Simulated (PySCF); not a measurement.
Substituent effects on chemical shifts

Parent skeleton `[CH2:1]=[C:2]([F:3])[SiH:4]1[SiH2:5][O:6][SiH2:7]1`; one hydrogen on atom 4 is replaced by X. Hydrogens on one atom are averaged.

[PySCF 2.14.0 with density-fitted response routines: coordinates at the GFN2-xTB level; shielding tensors at PBE0/pcSseg-1 (GIAO); non-relativistic; a single conformation; fast rotation and ring inversion assumed for equivalent nuclei; no solvent]

Referencing at the same level of theory: TMS for ¹³C (σ = 186.93 ppm) and ²⁹Si (σ = 349.16 ppm) and ¹H (σ = 31.72 ppm); CFCl3 for ¹⁹F (σ = 170.95 ppm); H2O for ¹⁷O (σ = 336.08 ppm).

Parent (X = H): C1 115.1, C2 179.5, F3 -87.4, Si4 -11.2, Si5/Si7 5.0, O6 64.6, H(C1) 5.37, H(Si5)/H(Si7) 5.98 ppm. Effects are Δδ = δ(X) − δ(H), positive for deshielding.

(1) Order these by the shift of C1, most shielded first.
A. X = CHF2
B. X = allyl
C. X = propynyl

(2) Order these by the shift of Si5/Si7, most shielded first.
A. X = COCH3
B. X = CH2OCH3
C. X = CHO
D. X = CH3

(3) Order these by the shift of O6, most shielded first.
A. X = CHF2
B. X = allyl
C. X = CH3
D. X = COOH

Results:

(1) B (-2.4 ppm), C (-0.2 ppm), A (+3.1 ppm).

(2) C (-4.6 ppm), A (-0.8 ppm), D (+1.6 ppm), B (+3.6 ppm).

(3) B (-8.7 ppm), C (-6.8 ppm), D (-2.0 ppm), A (+0.7 ppm).

Unscaled 19F shifts against computed CFCl3 carry errors that often reach 10 to 50 ppm. Experimental scales use liquid or dissolved standards, which lie at an offset from isolated H2O (liquid H2O: subtract about 36 ppm).

Run times: 10 timed runs behind this (PBE0/pcSseg-1 NMR shielding; inputs of 14 to 21 atoms) took 37 s to 1.9 min of wall time each (median 87 s), on one thread of Arm Neoverse N1 or Arm Neoverse V1. The hosts were shared with other jobs, which can slow a run.
